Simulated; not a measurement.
Effect of the nuclear size on the seaborgium ion Sg+, [Rn] 5f14 6d3 7s2. Method: Dirac Kohn-Sham, exchange-only LDA, spin-unpolarised, spherical densities, finite nucleus; open shells fill j = l - 1/2 first; Fermi nuclear charge, rms radius 5.97 fm; computed with a radial shooting solver on a logarithmic mesh with Libxc functionals. The rms radius is varied about that value; shifts are against it.

\begin{tabular}{lrrrrrrrrr}
rms radius (fm) & total energy shift (eV) & density at nucleus (e/bohr^3) & 1s1/2 shift (meV) & 2s1/2 shift (meV) & 6s1/2 shift (meV) & 6p1/2 shift (meV) & 7s1/2 shift (meV) & 6d3/2 shift (meV) & 7p1/2 (empty) shift (meV) \\ \hline
5.3162 & -298 & 2.241e+07 & -110000 & -21700 & -87.4 & -5.07 & -8.36 & 4.98 & 1.17 \\
5.5668 & -184 & 2.16e+07 & -67700 & -13400 & -54.0 & -3.14 & -5.16 & 3.08 & 0.719 \\
5.9666 & 0 & 2.043e+07 & 0.000 & 0.000 & 0.000 & 0.000 & 0.000 & 0.000 & 0.000 \\
6.1575 & 88.9 & 1.992e+07 & 32600 & 6450 & 26.0 & 1.52 & 2.49 & -1.48 & -0.346 \\
7.3807 & 671 & 1.722e+07 & 247000 & 48700 & 196 & 11.6 & 18.7 & -11.2 & -2.60 \\
\end{tabular}

Slopes of the eigenvalues against <r^2> in GHz/fm^2, as finite differences over the two radii next to the reference (eigenvalue slopes, not the field-shift constants of lines): 1s1/2 3500000, 2s1/2 693000, 6s1/2 2790, 6p1/2 163, 7s1/2 267, 6d3/2 -159, 7p1/2 (empty) -37.2.

Cost: 5 timed runs behind this took 0.2 s of wall time each, on one thread of Arm Neoverse V2. The hosts were shared with other jobs.
